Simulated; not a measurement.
Reactions of CH7NSi (`C[SiH2]N`).

Program: an electronic-structure code. Geometries: PBE0-D4/def2-TZVP. ΔE: electronic, gas phase. CBS: MP2 limit from def2 TZ/QZ plus the TZ coupled-cluster correction, frozen cores. This one scheme is used for every species, atoms too. Functionals use def2-TZVPP. No spin–orbit coupling; open shells (•) take unrestricted orbitals. Spin–orbit coupling would lower the free atoms: a little for Cl. Bonds to Ge, Se are less sure, by a few kJ/mol each and by 10 to 20 or more in all where they break to atoms, as the def2 sets lack core-valence functions. Scalar relativity is left out up to krypton. Each species was taken in one conformer, which may not be the lowest.

```
                                                                  reaction  HF/CBS(def2) (eV)  CCSD/CBS(def2) (eV)  B2PLYP (eV)  CCSD(T)/CBS(def2) (eV)
                                 `C[SiH2]N` + `BNC` → `BN(C)[SiH2]C` + NH₃               0.18                 0.06         0.12                    0.04
                                 `C[SiH2]N` + ethanol → `CCO[SiH2]N` + CH₄              -1.32                -1.22        -1.25                   -1.22
                   `C[SiH2]N` + `N[SiH](N)Cl` → `N[SiH2]N[SiH](N)Cl` + CH₄              -0.81                -0.83        -0.83                   -0.85
                     `C[SiH2]N` + `N[SiH](O)S` → `N[SiH2]S[SiH](N)O` + CH₄              -0.75                -0.93        -0.94                   -0.99
                                       `C[SiH2]N` + NH₃ → `N[SiH2]N` + CH₄              -0.80                -0.71        -0.73                   -0.70
                                       `C[SiH2]N` + Cl• → `C[SiH]N`• + HCl               0.01                -0.39        -0.44                   -0.46
`C[SiH2]N` + `[CH3][GeH]([OH])[SeH]` → `C[O][GeH]([CH3])[SeH]` + `N[SiH3]`               0.97                 1.07         1.04                    1.07
                                 `C[SiH2]N` + `C=NC` → `C=NC[SiH2]C` + NH₃               0.72                 0.55         0.58                    0.52
                   `C[SiH2]N` + `N[SiH](S)Cl` → `N[SiH2]S[SiH](N)Cl` + CH₄              -0.71                -0.83        -0.81                   -0.87
                      `C[SiH2]N` + `[AlH2][SH]` → `N[SiH2][S][AlH2]` + CH₄              -0.75                -0.81        -0.80                   -0.84
```

Largest T1 diagnostic: 0.013, for `C[SiH]N`•.

Wall-clock times of runs on species here (2 to 15 atoms): PBE0-D4/def2-TZVPP single point (23 runs), 0.2 to 15 s each on 2 to 4 threads, plus one NVIDIA H100 GPU for 4 of the runs; CCSD(T)/def2-TZVPP single point (23 runs), 0.25 s to 13 min each on 2 to 4 threads, plus one NVIDIA H100 GPU for 6 of the runs; PBE0-D4/def2-TZVP relaxation (23 runs), 0.65 s to 3.4 min each on 2 to 4 threads, plus one NVIDIA H100 GPU for 4 of the runs; PBE0-D4/def2-TZVP vibrational analysis (17 runs), 1.5 s to 3.6 min each on 2 to 4 threads. They ran on various AMD EPYC and Arm Neoverse processors (where recorded). Some hosts and some GPUs were shared, so the times are rough. The program was a development build.
